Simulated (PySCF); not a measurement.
# Unknown compound

Molecular formula: C$_{5}$H$_{8}$N$_{2}$Si. Simulated spectra:

¹H NMR (500 MHz, computed): δ 9.49 (s, 1H), 9.45 (s, 1H), 4.47 (s, 3H), 2.44 (s, 3H).

¹³C{¹H} NMR (computed): δ 159.3, 155.9, 147.1, 132.6, 21.0.

PySCF 2.14 calculation with structure optimised with GFN2-xTB and shieldings: GIAO PBE0/pcSseg-1; no solvent, averaged over atoms made equivalent by symmetry, fast rotation or ring inversion, a single conformation, no relativistic terms.

δ = σ(ref) − σ, references computed at the same level: ¹H (σref 31.72) and ¹³C (σref 186.93) vs TMS.

**Question.** Which candidate is it?
A. C=Cc1cnn([SiH3])c1
B. [SiH3]Nc1cccnc1
C. C=N[SiH2]n1cccc1
D. Cc1cc([SiH3])cnn1
E. Cc1cnncc1[SiH3]

**Answer.** E. 

Rings plus π bonds: 4 (1 ring in the answer). 5 carbon signals for 5 carbons: no two carbons are equivalent. Carbon types of the structure: 2 × C, 2 × CH, 1 × CH3, leaving 3 H on heteroatoms. δC 159.3, 155.9: aromatic CH next to a ring nitrogen; the adjacent pyridine-type nitrogen withdraws density from it. δC 147.1, 132.6: substituted aromatic carbon. δC 21.0: methyl carbon on an aromatic ring; aliphatic region, no heteroatom directly attached. δH 9.49, 9.45: hydrogen on an aromatic CH next to a ring nitrogen; ring current plus the neighbouring ring nitrogen. δH 2.44: hydrogen on a methyl carbon on an aromatic ring; benzylic-type position, deshielded by the ring.

The others: C=N[SiH2]n1cccc1 would give 3 carbon signals, not 5; [SiH3]Nc1cccnc1 would give 5 signals for carbon-bound and other non-exchanging H, not 4; Cc1cc([SiH3])cnn1 has carbons computed at 162.8, 157.7, 137.3, 132.7, 25.2; C=Cc1cnn([SiH3])c1 would give 6 signals for carbon-bound and other non-exchanging H, not 4.

Shifts are as computed. Against solution values, carbons near 30 ppm lie about +3 ppm off and those near 130 ppm about +5 ppm. Of 1211 compounds with measured shifts, 218 miss one by over three times the rms of a fit or turn the order of signals round; such compounds aren't used in these exercises. No couplings were computed; multiplicities are counted from neighbouring protons, with m where these are inequivalent, close in shift, in a saturated or five-membered ring or joined by F or P, and br s for small geminal =CH2 splittings.

Time and hardware: 5 timed runs behind this (PBE0/pcSseg-1 NMR shielding; inputs of 16 atoms) needed 19 to 74 s of wall time each (median 28 s), on one thread of Arm Neoverse V1 or Intel Xeon 6975P-C (where recorded). Some hosts were shared with other jobs, which can slow a run.
